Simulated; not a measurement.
C₁₂H₁₆Nb⁻, that is Nb(C5H4Me)2H2 with one electron more. Total charge -1; triplet. Geometry PBE-D4/def2-SVP, that of the neutral doublet; atoms count from 1.

```xyz
29

Nb    0.005   -0.143    0.004
C     1.251    0.419    2.014
C     2.113    1.626    2.243
C    -0.134    0.290    2.370
C    -0.549   -1.058    2.132
C     0.580   -1.774    1.617
C     1.686   -0.864    1.540
H     2.960    1.658    1.532
H     2.530    1.612    3.273
H     1.534    2.561    2.123
H    -0.758    1.092    2.780
H    -1.550   -1.466    2.318
H     0.600   -2.837    1.346
H     2.702   -1.105    1.205
C    -1.285    0.178   -2.030
C    -2.276    1.269   -2.312
C     0.107    0.192   -2.379
C     0.672   -1.087   -2.080
C    -0.370   -1.903   -1.530
C    -1.573   -1.123   -1.497
H    -3.134    1.226   -1.615
H    -2.670    1.172   -3.347
H    -1.811    2.268   -2.217
H     0.637    1.041   -2.826
H     1.713   -1.388   -2.248
H    -0.270   -2.947   -1.209
H    -2.557   -1.462   -1.150
H    -1.086    1.223    0.251
H     0.932    1.328   -0.308
```

In the def2 sets Nb takes a core potential; there is no spin–orbit coupling. Single mean-field runs in def2-TZVP are fitted with def2-universal-jkfit. The highest occupied level of the charge -1 triplet lies above zero (up to 2.39 eV). By energy differences it is unbound by 1.29 eV (vertical, against the charge 0 doublet, at PBE0-D4/def2-TZVP) and held by the finite basis. At PBE0-D4/def2-TZVP a singlet of charge -1 lies 1.84 eV below the triplet, each at its own geometry.

Question: Estimate the Mulliken populations from the PBE0/def2-TZVP orbitals of the program.

Answer: 
| atom | charge (e) | spin (α − β) | d electrons |
| --- | --- | --- | --- |
| Nb1 | -0.67 | 2.28 | 3.34 |
| C2 | 0.09 | 0.03 | – |
| C3 | -0.39 | -0.09 | – |
| C4 | -0.23 | -0.04 | – |
| C5 | -0.10 | -0.01 | – |
| C6 | -0.10 | -0.12 | – |
| C7 | 0.00 | -0.11 | – |
| H8 | 0.12 | 0.04 | – |
| H9 | 0.10 | 0.00 | – |
| H10 | 0.12 | 0.02 | – |
| H11 | 0.09 | 0.03 | – |
| H12 | 0.08 | 0.03 | – |
| H13 | 0.05 | 0.08 | – |
| H14 | 0.06 | 0.09 | – |
| C15 | 0.16 | -0.05 | – |
| C16 | -0.46 | -0.01 | – |
| C17 | -0.23 | -0.03 | – |
| C18 | 0.07 | -0.15 | – |
| C19 | -0.11 | -0.11 | – |
| C20 | -0.14 | 0.00 | – |
| H21 | 0.12 | 0.01 | – |
| H22 | 0.10 | 0.00 | – |
| H23 | 0.14 | 0.00 | – |
| H24 | 0.08 | 0.05 | – |
| H25 | 0.07 | 0.08 | – |
| H26 | 0.05 | 0.09 | – |
| H27 | 0.07 | 0.04 | – |
| H28 | -0.11 | -0.06 | – |
| H29 | -0.04 | -0.07 | – |
Mulliken values depend strongly on the basis.

Question: Where does the spin sit?

Answer: Summed by element: Nb 2.28, C -0.70, H 0.42, of 2 unpaired in all. Largest on single atoms: Nb1 2.28, C18 -0.15, C6 -0.12.

Question: And the Mayer bond orders between heavy atoms (over 0.3)?

Answer: Nb1–C2 0.34 (2.43 Å); Nb1–C4 0.31 (2.41 Å); Nb1–C17 0.30 (2.41 Å); C2–C3 0.91 (1.50 Å); C2–C4 1.23 (1.44 Å); C2–C7 1.25 (1.44 Å); C4–C5 1.27 (1.43 Å); C5–C6 1.26 (1.43 Å); C6–C7 1.30 (1.43 Å); C15–C16 0.90 (1.50 Å); C15–C17 1.24 (1.44 Å); C15–C20 1.23 (1.44 Å); C17–C18 1.29 (1.43 Å); C18–C19 1.32 (1.43 Å); C19–C20 1.24 (1.43 Å).
